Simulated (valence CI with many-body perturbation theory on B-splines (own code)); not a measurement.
**Isoelectronic trend, 23 electrons, Cr+ to No79+**

Method: relativistic CI+MBPT: five valence electrons over a frozen Dirac-Fock core [Ar], a basis of 7 s, 7 p, 8 d, 6 f, 4 g, 1 h functions for each j, with the one-electron correlation potential Σ1, the two-electron term Σ2, the three-electron term Σ3, Breit, model QED; selected CI, second order for the rest, scaled by the run's own slope (own B-spline code, finite nucleus). Basis and details of the method differ along the sequence, and some ions are missing.

Excitation energies in eV above the lowest level of each ion. Labels name the leading LS component, so a column can jump where levels mix; a blank means that no level of the computed list carries the label, and where several do, the lowest of them is shown. The ionisation energies from NIST are mostly theoretical or semi-empirical. By estimate, terms of the open shell hold to 2 to 4 % up to charges of about 25 and to about 1 % beyond; near the neutral end and where shells cross, configurations can be misplaced by 0.1 to 0.6 eV.

```csv
Ion,Lowest level,IE (eV),"IE, NIST (eV)",3d⁵ ⁴P_1/2,3d⁵ ⁴G_9/2,3d⁵ ²F_7/2,3d⁵ ⁴D_7/2,3d⁵ ²I_11/2,3d⁵ ²D_3/2,3d⁵ ²I_13/2
Cr+,3d⁵ ⁶S_5/2,15.979,16.4863,2.676,2.460,,3.058,,,
Zn7+,3d⁵ ⁶S_5/2,172.23,173.9 ± 1.7,6.973,6.172,10.01,7.487,8.891,9.733,8.923
Kr13+,3d⁵ ⁶S_5/2,445.64,446 ± 3,10.36,9.325,14.80,11.18,13.24,14.45,13.52
Tc20+,3d⁵ ⁶S_5/2,903.36,904 ± 4,14.17,13.07,19.69,15.66,18.12,19.93,19.35
In26+,3d⁵ ⁶S_5/2,1412.2,1413 ± 4,18.12,16.96,24.34,21.00,23.83,33.84,26.19
Cs32+,3d⁵ ⁶S_5/2,2029,2029 ± 4,24.73,22.94,28.55,33.73,34.39,34.36,37.72
Pm38+,3d⁵ ⁴P_5/2,2755.4,2755 ± 4,36.56,33.41,39.82,52.92,53.72,48.98,57.77
Ho44+,3d⁵ ⁴P_5/2,3591.8,3592 ± 4,54.56,49.58,56.78,83.46,84.13,69.64,88.71
Ta50+,3d⁵ ⁴P_5/2,4537.9,4537 ± 4,79.40,129.8,80.47,127.3,127.8,96.89,132.7
Au56+,3d⁵ ²D_5/2,5593.6,5594 ± 5,112.3,189.7,112.3,187.3,,132.0,192.7
Rn63+,3d⁵ ²D_5/2,6964.3,6964 ± 19,,284.6,161.8,282.3,,185.3,287.3
Cm73+,3d⁵ ²D_5/2,9182.8,9180 ± 90,,,261.9,,,290.7,
No79+,3d⁵ ²D_5/2,10662,10660 ± 140,,,342.3,,,374.4,
```

(1) Does the computed ground configuration or its J change in this range?

Shares of the ionisation energy in eV, for some of the ions:

```tsv
Ion	Σ1	Σ2	Σ3	Breit	QED
Cr+	0.210	0.584	-0.00274	0.0113	0.000552
Kr13+	2.14	7.15	0.00609	0.0392	0.0113
In26+	2.26	8.95	0.0391	0.0281	0.0143
Pm38+	2.28	10.2	0.198	-0.709	0.0458
Ta50+	2.26	10.9	0.246	-1.90	0.0622
Rn63+	2.25	11.3	0.251	-3.79	0.0328
No79+	2.12	11.5	0.239	-7.31	-0.132
```

## Answers

(1) No, it stays 3d⁵ with J = 5/2; its leading component is 98 % ⁶S at the start and 29 % ²D at the end, where the leading jj configuration holds 100 %.

Time and hardware: 13 timed runs behind this needed 64 s to 14 min of wall time each (median 2.5 min), on one thread of various AMD EPYC, Arm Neoverse and Intel Xeon processors. The hosts were shared, so the times are rough.
